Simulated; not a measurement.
Consider the formal exchange of groups at a B–C bond: `BCBS` + `N=CCF` → `BC(=N)CF` + `CBS`.

Computed with an electronic-structure code on PBE0-D4/def2-TZVP structures; ΔE is electronic, products minus reactants. CCSD(T)/CBS is the MP2 limit (def2-TZVPP, def2-QZVPP) plus CCSD(T) − MP2 in def2-TZVPP, frozen cores. DFT in def2-TZVPP. One conformer a species, not always the lowest.

| level | ΔE (kJ/mol) | difference from CCSD(T)/CBS |
| --- | --- | --- |
| LDA (SPW92) | 31.7 | 7.8 |
| revPBE-D4 | 24.6 | 0.7 |
| r2SCAN-D4 | 25.8 | 1.9 |
| PBE0-D4 | 26.4 | 2.5 |
| ωB97X-V | 22.7 | -1.2 |
| PBE-QIDH | 26.4 | 2.5 |
| PBE | 25.7 | 1.8 |
| r2SCANh | 25.9 | 2.0 |
| CCSD/def2-SVP | 22.5 | -1.4 |
| CCSD(T)/def2-SVP | 23.3 | -0.6 |
| HF/def2-TZVPP | 16.3 | -7.6 |
| CCSD/def2-TZVPP | 23.1 | -0.8 |
| CCSD(T)/def2-TZVPP | 24.0 | 0.1 |
| MP2/def2-QZVPP | 25.5 | 1.6 |
| SCS-MP2/def2-QZVPP | 22.5 | -1.4 |
| HF/CBS(def2) | 16.7 | -7.2 |
| CCSD(T)/CBS | 23.9 | 0 |

Largest T1 diagnostic among the species: 0.014.

Leaving LDA and LC-ωPBE aside and taking each functional with its dispersion term where it has one, the values, not all of them listed here, spread over 6.1 kJ/mol, from BLYP-D4 to HSE06-D4. LDA lies +5.9 kJ/mol from PBE without D4. In def2-TZVPP, CCSD(T) changes the Hartree–Fock value by +7.7 kJ/mol (the triples alone add +0.9 kJ/mol) and MP2 changes it by +9.2 kJ/mol.

CCSD(T)/CBS has its own doubt, a few kJ/mol and more with outer-core shells, so smaller differences from it don't rank the levels.

Wall times of runs on species here (8 to 10 atoms): BLYP-D4/def2-TZVPP single point (4 runs), 1.6 to 9.6 s each; PBE0-D4/def2-TZVPP single point (4 runs), 2.2 to 9.6 s each; wB97X-V/def2-TZVPP single point (4 runs), 6.5 to 25 s each; PBE0-D4/def2-TZVP vibrational analysis (4 runs), 62 s to 5.5 min each. They ran on 2 threads of various Arm Neoverse and Intel Xeon processors (where recorded). Some hosts were shared, and the program was a development build.
